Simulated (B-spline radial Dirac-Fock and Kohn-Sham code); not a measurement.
# Scattering functions of Ca⁺

System: Ca⁺, configuration [Ar] 3d1 (an excited configuration).

Model: configuration-average Dirac-Fock orbitals. Program: a radial atomic solver. f₀ is the Fourier transform of the spherical electron density, S the Waller-Hartree incoherent function, and s = sin θ/λ.

```csv
s (Å⁻¹),f₀,S
0,19.000,0.000
0.05,18.586,0.531
0.1,17.510,1.747
0.15,16.078,3.139
0.2,14.534,4.501
0.25,13.036,5.759
0.3,11.686,6.887
0.35,10.534,7.881
0.4,9.591,8.745
0.45,8.839,9.487
0.5,8.245,10.119
0.6,7.386,11.129
0.7,6.765,11.926
0.8,6.230,12.614
0.9,5.714,13.239
1,5.203,13.815
1.1,4.701,14.339
1.2,4.223,14.810
1.4,3.382,15.593
1.6,2.726,16.185
1.8,2.246,16.628
2,1.907,16.962
2.5,1.444,17.523
3,1.226,17.898
3.5,1.078,18.182
4,0.948,18.401
5,0.715,18.691
6,0.524,18.843
```

f₀ starts at the number of electrons, 19, and has fallen to half at s ≈ 0.41 Å⁻¹. The sum of ⟨r²⟩ over the electrons is 23.36 bohr².

Values without a named source are computed, but for edge energies of neutral atoms, which are taken from tables.
